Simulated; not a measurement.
Reaction (cleavage of the Si–B bond): `NB(F)[SiH3]` + `CC(N)S` → `CC(S)N[SiH3]` + `NBF`

Isolated molecules relaxed with PBE0-D4/def2-TZVP; ΔE leaves out vibrations. CCSD(T)/CBS is the MP2 limit (def2-TZVPP, def2-QZVPP) plus CCSD(T) − MP2 in def2-TZVPP, frozen cores. This one scheme is used for every species. One conformer a species, not always the lowest.

| species | CCSD(T)/def2-TZVPP energy (Eh) |
| --- | --- |
| `NB(F)[SiH3]` | -471.35290 |
| `CC(N)S` | -532.67641 |
| `CC(S)N[SiH3]` | -822.95150 |
| `NBF` | -181.10681 |

Question: Work out ΔE.

Answer: ΔE = (-822.95150) + (-181.10681) − (-471.35290) − (-532.67641) = -0.02900 Eh = -76.1 kJ/mol. CCSD(T)/CBS gives -77.1 kJ/mol.

Largest T1 diagnostic among the species: 0.013.

From PBE to PBE0 (25 % exact exchange), in def2-TZVPP and without D4, ΔE moves by −5.3 kJ/mol. The D4 term adds −5.9 kJ/mol with B3LYP and −3.5 kJ/mol with PBE0; it sums over pairs of atoms, weighted by their polarisabilities, and B3LYP, whose exchange is more repulsive, gets the larger term.

B3LYP here is the variant with VWN-RPA as its local correlation; programs differ in this.

Wall-clock times of runs on species here (6 to 14 atoms): PBE0-D4/def2-TZVPP single point (4 runs), 0.45 to 4 s each; CCSD(T)/def2-TZVPP single point (4 runs), 3.1 s to 9 min each. They ran on 2 to 4 threads of various AMD EPYC and Arm Neoverse processors (where recorded). Some hosts were shared, and the program was a development build.
